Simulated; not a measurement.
Consider the redistribution: `[F][In]([SH])[O][SiH3]` + `C[N](C)[In]([OH])[Cl]` → `C[N](C)[In]([F])[SH]` + `[OH][In]([Cl])[O][SiH3]`.

Computed with an electronic-structure code on PBE0-D4/def2-TZVP structures; ΔE is electronic, products minus reactants. CCSD(T)/CBS adds triple-zeta CCSD(T) − MP2 to the extrapolated MP2 energy (def2 sets, frozen cores). Functionals use def2-TZVPP. B3LYP here is the variant with VWN-RPA as its local correlation; programs differ in this. def2 core potentials past Kr. For In outer-core shells are correlated without core-valence functions, which leaves a few kJ/mol of doubt a bond. One conformer a species, not always the lowest.

`[F][In]([SH])[O][SiH3]`:

```xyz
9

F     0.306   -1.298   -1.953
In   -0.624   -1.127   -0.255
S    -2.168   -2.752    0.420
O    -0.114    0.481    0.730
Si    0.905    1.739    0.488
H    -1.968   -3.464   -0.704
H     0.523    2.519   -0.722
H     2.309    1.274    0.318
H     0.832    2.628    1.677
```

`C[N](C)[In]([OH])[Cl]`:

Z-matrix (Å, degrees):
```
C
N 1 1.441
H 1 1.092 2 111.3
H 1 1.100 2 111.4 3 120.2
H 1 1.100 2 111.4 3 -120.1
C 2 1.440 1 114.0 3 180.0
In 2 1.984 1 122.8 3 -0.4
H 6 1.092 2 111.2 1 -180.0
H 6 1.100 2 111.4 1 -59.9
H 6 1.100 2 111.5 1 59.9
O 7 1.971 2 122.2 1 0.4
Cl 7 2.325 2 119.7 1 -179.8
H 11 0.960 7 111.8 2 180.0
```

`C[N](C)[In]([F])[SH]`:

Cartesian coordinates in Å:
```
C -1.099 -0.528 1.141
N 0.058 -0.204 0.349
C 1.300 -0.678 0.906
In -0.002 0.791 -1.370
F 1.779 1.021 -2.143
S -1.775 1.724 -2.610
H -1.215 -1.615 1.261
H -2.015 -0.149 0.683
H -1.031 -0.095 2.150
H 1.299 -1.773 1.015
H 1.482 -0.251 1.903
H 2.144 -0.407 0.268
H -0.925 2.163 -3.555
```

`[OH][In]([Cl])[O][SiH3]`:

Cartesian coordinates in Å:
```
O 0.066 -2.484 0.507
In 0.935 -0.843 1.146
Cl 2.497 -0.839 2.815
O 0.445 0.875 0.322
Si -0.594 1.300 -0.863
H -0.561 -2.295 -0.197
H -1.307 0.098 -1.400
H -1.617 2.245 -0.342
H 0.135 1.942 -1.988
```

Task: Is it downhill or uphill in electronic energy at CCSD(T)/CBS, and by how much? (Best estimate.)

Result: the program gave: Uphill: ΔE = +1.0 kcal/mol.

Task: What do these levels give: r2SCAN-D4, B3LYP-D4, ωB97M-V, PBE, MP2/def2-TZVPP, SCS-MP2/def2-QZVPP? (Estimate.)

Result: The calculation gave: r2SCAN-D4 1.1, B3LYP-D4 1.4, ωB97M-V 1.2, PBE 1.2, MP2/def2-TZVPP 1.3, SCS-MP2/def2-QZVPP 1.3 kcal/mol.

Largest T1 diagnostic among the species: 0.015.

Wall times of runs on species here (9 to 13 atoms): PBE0-D4/def2-TZVPP single point (4 runs), 1.7 to 6.5 s each on 2 to 4 threads, plus one NVIDIA H100 GPU for 2 of the runs; wB97M-V/def2-TZVPP single point (4 runs), 3.5 to 22 s each on 2 to 4 threads, plus one NVIDIA H100 GPU for 2 of the runs; MP2/def2-QZVPP single point (4 runs), 4 to 34 s each on 2 to 4 threads, plus one NVIDIA H100 GPU for 2 of the runs; PBE0-D4/def2-TZVP vibrational analysis (2 runs), 4.4 to 4.5 min each on 4 threads. They ran on AMD EPYC 7R13 or Arm Neoverse N1. The hosts and some GPUs were shared, so the times are rough. The program was a development build.
